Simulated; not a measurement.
AlGaH4SSi, SMILES `[AlH]1[SiH2][GaH][S]1`. Total charge 0; spin multiplicity 1.

Cartesian coordinates in Å:
```
Al 1.300 -0.917 -0.473
Si -0.759 -0.609 0.799
Ga -0.506 1.516 -0.317
S 1.339 1.018 -1.503
H 2.431 -2.008 -0.673
H -0.745 -0.587 2.289
H -1.961 -1.371 0.352
H -1.098 2.956 -0.474
```

(1) List the harmonic frequencies (cm⁻¹, unscaled) at PBE0-D4/def2-TZVP. (Best estimate.)

(2) Is this a minimum?

(3) Give the ideal-gas thermochemistry at 298.15 K and 1 bar (rigid rotor, harmonic oscillator; point group C1, symmetry number 1).

(4) And at 400, 500, 600, 800 and 1000 K?

Answers

(1) Computed: 17, 206, 294, 320, 351, 397, 401, 422, 474, 530, 566, 594, 634, 905, 1925, 1967, 2189, 2203.

(2) Yes, all 18 modes are real.

(3) Zero-point energy 86.1 kJ/mol; H(298) − E = 107.9 kJ/mol; entropy 367.9 J/(mol·K), of which translation 172.2, rotation 118.1, vibration 77.6; G(298) − E = -1.8 kJ/mol. Modes under 100 cm⁻¹ are hindered rotations or soft bends, so the harmonic entropy is rough.

(4) 
```csv
T (K),H − E (kJ/mol),S (J/mol/K),G − E (kJ/mol)
400,120.3,403.4,-41.1
500,133.5,432.9,-83.0
600,147.6,458.5,-127.6
800,177.5,501.5,-223.7
1000,209.2,536.8,-327.7
```

Wall-clock times of runs on this molecule (8 atoms): PBE0-D4/def2-TZVP relaxation, 47 s; PBE0-D4/def2-TZVP vibrational analysis, 4.1 min. They ran on 2 threads of Arm Neoverse V1. The hosts were shared, and the program was a development build.
